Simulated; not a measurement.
Reactions of `O[SiH](Cl)[SiH](F)Cl`.

Gas-phase electronic energies from the program, PBE0-D4/def2-TZVP geometries. CBS: MP2 limit from def2 TZ/QZ plus the TZ coupled-cluster correction, frozen cores. This one scheme is used for every species, atoms too. Open shells (•) are unrestricted, without spin–orbit coupling. Spin–orbit coupling would lower the free atoms: a little for Cl, F, O, Si. For Ge outer-core shells are correlated without core-valence functions, so the limit isn't a true one: a few kJ/mol of doubt a bond, and 10 to 20 or more in all where bonds break to atoms. Scalar relativity is left out up to krypton. Each species was taken in one conformer, which may not be the lowest.

Q: Order these by ΔE at CCSD(T)/CBS, lowest first. (Estimate.)
A. `O[Si@H](Cl)[Si@H](F)Cl` + CH₃OH → `CO[Si@H](Cl)[Si@H](O)Cl` + H–F
B. `O[Si@H](Cl)[Si@H](F)Cl` + H₂S → `O[SiH](S)Cl` + `F[SiH2]Cl`
C. `O[Si@H](Cl)[Si@H](F)Cl` → 2 Cl• + F• + 3 H• + O• + 2 Si•
D. `O[Si@H](Cl)[Si@H](F)Cl` → `O[SiH]Cl`• + `F[SiH]Cl`•
E. `O[Si@H](Cl)[Si@H](F)Cl` + CH₃OH → `CO[SiH](O)Cl` + `F[SiH2]Cl`
F. `O[Si@H](Cl)[Si@H](F)Cl` → `O[SiH]` + `F[SiH](Cl)Cl`
G. `O[Si@H](Cl)[Si@H](F)Cl` + `C#C[SiH](Cl)Cl` → `O[SiH](Cl)C#C[SiH](Cl)Cl` + `F[SiH2]Cl`
H. `O[Si@H](Cl)[Si@H](F)Cl` + `[SH][GeH2][Cl]` → `O[SiH](Cl)[S][GeH2][Cl]` + `F[SiH2]Cl`

A: E (-32.5 kcal/mol), H (-21.8 kcal/mol), B (-19.4 kcal/mol), G (-13.5 kcal/mol), A (+5.8 kcal/mol), F (+42.1 kcal/mol), D (+80.5 kcal/mol), C (+766.9 kcal/mol).

Largest T1 diagnostic: 0.016, for `O[SiH]`.

Wall times of runs on species here (2 to 13 atoms): PBE0-D4/def2-TZVP relaxation (16 runs), 0.6 to 85 s each on 2 to 4 threads, plus one NVIDIA H100 GPU for 4 of the runs; PBE0-D4/def2-TZVP vibrational analysis (12 runs), 1.2 s to 4.8 min each on 2 to 4 threads, plus one NVIDIA H100 GPU for one of the runs. They ran on various AMD EPYC and Arm Neoverse processors (where recorded). Some hosts and some GPUs were shared, and the program was a development build.
